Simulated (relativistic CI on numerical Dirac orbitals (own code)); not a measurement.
# Line list: Electric-dipole lines, Rn60+

Calculated at this level of theory: Dirac-Coulomb-Breit CI, KLI orbitals optimised for each configuration, QED by a radiative potential, unscaled Slater integrals (own radial code, finite nucleus).

Configurations in the expansion (outside the closed core [Ne]): 3s²3p⁶3d⁸, 3s²3p⁵3d⁹, 3s²3p⁴3d¹⁰, 3s3p⁶3d⁹, 3p⁶3d¹⁰, 3s3p⁵3d¹⁰, 3s²3p⁶3d⁷4s, 3s²3p⁶3d⁷4p, 3s²3p⁴3d⁹4s, 3s²3p⁶3d⁷4d, 3s²3p⁴3d⁹4p, 3s²3p⁵3d⁸4s, 3s²3p⁶3d⁷4f, 3s²3p⁴3d⁹4d, 3s²3p⁵3d⁸4p, 3s3p⁵3d⁹4s, 3s²3p⁶3d⁶4s², 3s3p⁵3d⁹4p, 3s²3p⁵3d⁸4d, 3s²3p⁶3d⁶4s4p, 3s3p⁶3d⁸4s, 3s3p⁵3d⁹4d, 3s²3p⁵3d⁸4f, 3p⁶3d⁹4s, 3s²3p⁶3d⁷5s, 3s²3p⁶3d⁶4p², 3s²3p⁶3d⁶4s4d, 3s3p⁶3d⁸4p, 3s²3p⁶3d⁷5p, 3s²3p⁵3d⁷4s², 3p⁶3d⁹4p, 3s²3p⁶3d⁶4p4d, 3s²3p⁶3d⁷5d, 3s²3p⁶3d⁷5f, 3s²3p⁵3d⁷4s4p, 3p⁶3d⁹4d. Levels of other configurations are missing.

```
λ vac (nm)                  Lower                   Upper   A (s⁻¹)        gf  Branching (%)
   0.38246      3s²3p⁶3d⁸ ³F4 [1]  3s²3p⁶3d⁷4f ³G°5 [393]  2.73e+14  6.59e+00           99.9
   0.38320      3s²3p⁶3d⁸ ¹D2 [2]  3s²3p⁶3d⁷4f ¹F°3 [400]  3.56e+14  5.48e+00           98.8
   0.38342      3s²3p⁶3d⁸ ³F4 [1]  3s²3p⁶3d⁷4f ³F°4 [386]  1.31e+14  2.59e+00           99.8
   0.38371      3s²3p⁶3d⁸ ³F4 [1]  3s²3p⁶3d⁷4f ³G°5 [385]  1.13e+14  2.74e+00           99.8
   0.38429      3s²3p⁶3d⁸ ³F4 [1]  3s²3p⁶3d⁷4f ³F°4 [382]  1.44e+14  2.88e+00           99.8
   0.38438      3s²3p⁶3d⁸ ¹D2 [2]  3s²3p⁶3d⁷4f ¹D°2 [389]  1.44e+14  1.60e+00           99.8
   0.38516      3s²3p⁶3d⁸ ¹D2 [2]  3s²3p⁶3d⁷4f ³D°2 [384]  9.34e+13  1.04e+00           99.6
   0.38559      3s²3p⁶3d⁸ ³F4 [1]  3s²3p⁶3d⁷4f ³F°3 [373]  5.02e+13  7.83e-01           92.8
   0.38566      3s²3p⁶3d⁸ ¹D2 [2]  3s²3p⁶3d⁷4f ³P°1 [381]  2.24e+14  1.50e+00           97.7
   0.38625      3s²3p⁶3d⁸ ³F4 [1]  3s²3p⁶3d⁷4f ³F°3 [368]  7.39e+13  1.16e+00           98.7
   0.40828      3s²3p⁶3d⁸ ³F4 [1]  3s²3p⁵3d⁸4s ³D°3 [195]  2.90e+13  5.07e-01           71.9
   0.41269      3s²3p⁶3d⁸ ³F4 [1]  3s²3p⁵3d⁸4s ³F°4 [176]  3.02e+13  6.95e-01           91.1
   0.41359      3s²3p⁶3d⁸ ¹G4 [6]  3s²3p⁵3d⁸4s ¹H°5 [288]  4.37e+13  1.23e+00           97.4
   0.41536      3s²3p⁶3d⁸ ¹D2 [2]  3s²3p⁵3d⁸4s ¹F°3 [174]  3.58e+13  6.47e-01           88.6
   0.41588      3s²3p⁶3d⁸ ³F4 [1]  3s²3p⁵3d⁸4s ³G°5 [166]  4.43e+13  1.26e+00           98.5
   0.44554      3s²3p⁶3d⁸ ³F4 [1]   3s²3p⁶3d⁷4p ³F°4 [96]  2.56e+13  6.86e-01           94.4
   0.45990      3s²3p⁶3d⁸ ³F4 [1]   3s²3p⁶3d⁷4p ³G°5 [74]  1.87e+13  6.52e-01           99.5
    1.0954    3s²3p⁵3d⁹ ³F°3 [17]     3s²3p⁴3d¹⁰ ¹D2 [29]  1.59e+13  1.43e+00           67.2
    1.1052      3s²3p⁶3d⁸ ¹G4 [6]     3s²3p⁵3d⁹ ³F°3 [21]  1.26e+13  1.62e+00           68.4
    1.2640    3s²3p⁵3d⁹ ³F°4 [10]       3s3p⁶3d⁹ ³D3 [24]  1.05e+13  1.76e+00           65.7
    2.0184      3s²3p⁶3d⁸ ³F4 [1]     3s²3p⁵3d⁹ ³D°3 [12]  3.46e+12  1.48e+00           90.7
    2.0835      3s²3p⁶3d⁸ ¹G4 [6]     3s²3p⁵3d⁹ ³F°3 [17]  2.04e+12  9.30e-01           79.3
    2.1052    3s²3p⁵3d⁹ ³D°3 [12]     3s²3p⁴3d¹⁰ ³P2 [18]  3.45e+12  1.15e+00           65.4
    2.1249      3s²3p⁶3d⁸ ¹D2 [2]     3s²3p⁵3d⁹ ¹D°2 [11]  1.83e+12  6.21e-01           95.3
    2.1279      3s²3p⁶3d⁸ ³F4 [1]     3s²3p⁵3d⁹ ³F°4 [10]  8.17e+11  4.99e-01           90.7
    2.9780  3s²3p⁶3d⁷4p ³G°5 [39]   3s²3p⁶3d⁷4d ³H6 [154]  2.20e+12  3.81e+00           98.1
    3.4130   3s²3p⁶3d⁷4s ⁵F5 [32]   3s²3p⁶3d⁷4p ⁵G°6 [93]  1.59e+12  3.61e+00          100.0
    3.4143   3s²3p⁶3d⁷4s ⁵F4 [41]  3s²3p⁶3d⁷4p ⁵G°5 [122]  1.55e+12  2.98e+00           75.1
    3.4221   3s²3p⁶3d⁷4s ⁵F5 [45]  3s²3p⁶3d⁷4p ⁵G°6 [125]  1.54e+12  3.53e+00           98.8
    3.4371   3s²3p⁶3d⁷4s ³H6 [53]  3s²3p⁶3d⁷4p ³I°7 [133]  1.57e+12  4.18e+00          100.0
```

Terms are leading LS components. Brackets give the number of a level in order of energy, since labels repeat. The list gives strong lines, with weight on those to low levels, without lines whose two gauges differ by over a factor of 2.5, among the lowest 400 of 7585 levels, so that lines to higher ones, which can be the strongest, are missing. Levels whose partners in the same complex of configurations lie outside the list can be far off, and so can their lines. Rates are taken at the computed energies, electric ones in the length gauge.

At this charge energies of transitions that change n are usually good to better than 1 %, and those within a shell (Δn = 0) to a few per cent.

LS names give the leading component of a level, which can be under half, so a name can repeat, a term be missing and a line seem to break the LS rules.

The calculation behind this took 8.8 s of wall time on one thread (processor not recorded).
